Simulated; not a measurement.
Cost and result for the atomization energy of `CCC[SiH2]S` (15 atoms, 14 bonds).

```xyz
15

C     1.7551   -1.3639    0.0690
C     0.4839   -0.6390   -0.3409
C     0.1927    0.5847    0.5223
Si   -1.3373    1.5361    0.0191
S    -3.1243    0.3550    0.1199
H     1.6931   -1.7038    1.1063
H     1.9378   -2.2390   -0.5594
H     2.6251   -0.7065   -0.0114
H     0.5590   -0.3381   -1.3925
H    -0.3622   -1.3325   -0.2824
H     1.0379    1.2847    0.4828
H     0.0853    0.2907    1.5726
H    -1.5995    2.6623    0.9516
H    -1.1676    2.0643   -1.3622
H    -2.7790   -0.4551   -0.8949
```

The species carries charge 0 and has multiplicity 1. The geometry is a stationary point of PBE0-D4/def2-TZVP. It is one conformer, not always the lowest. Program: an electronic-structure code. All runs use 2 threads of an AMD EPYC 7R13 on a shared host and a share of an NVIDIA H100 80 GB. Times are those of one run each, without the atoms' runs, and a repeat can differ threefold. Electronic energies, without spin–orbit coupling; frozen cores. CCSD(T)/CBS adds CCSD(T) − MP2 in def2-TZVPP to the MP2 limit, and its time is that of the two runs behind it. T1 = 0.010. B3LYP takes the VWN-RPA correlation (the form of Gaussian; ORCA's B3LYP/G).

CCSD(T)/CBS is a level of theory with its own doubt, some kJ/mol a heavy atom from the limit and from the frozen cores, so smaller differences don't rank the functionals.

```tsv
level	functions	wall time	atomization (kJ/mol)	difference from CCSD(T)/CBS	per bond
PBE0-D4/def2-TZVPP	317	2 s	5446.9	7.9	0.6
PBE-D4/def2-TZVPP (with forces)	317	2.6 s	5487.7	48.7	3.5
r2SCAN-D4/def2-TZVPP (with forces)	317	2.6 s	5446.0	7.0	0.5
B2PLYP/def2-TZVPP	317	2.7 s	5370.0	-69.0	-4.9
B3LYP-D4/def2-TZVPP (with forces)	317	3.1 s	5432.3	-6.7	-0.5
ωB97M-V/def2-TZVPP (with forces)	317	3.5 s	5455.4	16.4	1.2
ωB97X-V/def2-TZVPP	317	3.8 s	5457.1	18.1	1.3
CCSD(T)/def2-TZVPP	317	4.2 s	5314.7	-124.3	-8.9
MP2/def2-QZVPP	611	4.8 s	5413.0	-26.0	-1.9
CCSD(T)/CBS(def2)	–	9 s	5439.0	0.0	0.0
```

In def2-TZVPP, CCSD(T) changes the Hartree–Fock value by +1198.7 kJ/mol (the triples alone add +60.6 kJ/mol) and MP2 changes it by +1223.9 kJ/mol; breaking electron pairs costs correlation energy, which Hartree–Fock lacks. From PBE to PBE0 (25 % exact exchange), in def2-TZVPP and without D4, the atomization energy moves by −36.0 kJ/mol: exact exchange takes away binding that semilocal exchange gives to molecules. The D4 term adds +51.8 kJ/mol with B3LYP and +27.6 kJ/mol with PBE0; it sums over pairs of atoms, weighted by their polarisabilities, and B3LYP, whose exchange is more repulsive, gets the larger term.
